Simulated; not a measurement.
Reactions of CH₄BFO (`COBF`).

Computed with an electronic-structure code on PBE0-D4/def2-TZVP structures; ΔE is electronic, products minus reactants. CCSD(T)/CBS is the MP2 limit (def2-TZVPP, def2-QZVPP) plus CCSD(T) − MP2 in def2-TZVPP, frozen cores. This one scheme is used for every species. For Ge outer-core shells are correlated without core-valence functions, which leaves a few kJ/mol of doubt a bond. Scalar relativity is left out up to krypton. Each species was taken in one conformer, which may not be the lowest.

Problem. Order these by ΔE at CCSD(T)/CBS, lowest first. (Estimate.)
A. `COBF` + `N=C(N)N` → `N=C(N)BF` + `CON`
B. `COBF` + `BSC(=C)Cl` → `COB(F)Cl` + `BSC=C`
C. `COBF` + `[AlH2][CH2][CH2][GeH3]` → `FBC[CH2][AlH2]` + `C[O][GeH3]`
D. `COBF` + `COCCO` → `COCCOC` + `OBF`
E. `COBF` + `CC(C)=CN` → `CC(C)=CBF` + `CON`
F. `COBF` + `C[Si]N` → `CBOC` + `N[Si]F`

Solution. B (-35.3 kcal/mol), F (-9.4 kcal/mol), D (-0.6 kcal/mol), C (+26.7 kcal/mol), E (+68.4 kcal/mol), A (+82.6 kcal/mol).

Largest T1 diagnostic: 0.014, for `N=C(N)BF`.

Wall-clock times of runs on species here: PBE0-D4/def2-TZVP vibrational analysis (13 runs), 21 s to 2.5 min each. They ran on 2 to 4 threads of various AMD EPYC and Arm Neoverse processors (where recorded), plus one NVIDIA H100 GPU for one of the runs. Some shared hosts and GPUs; development build.
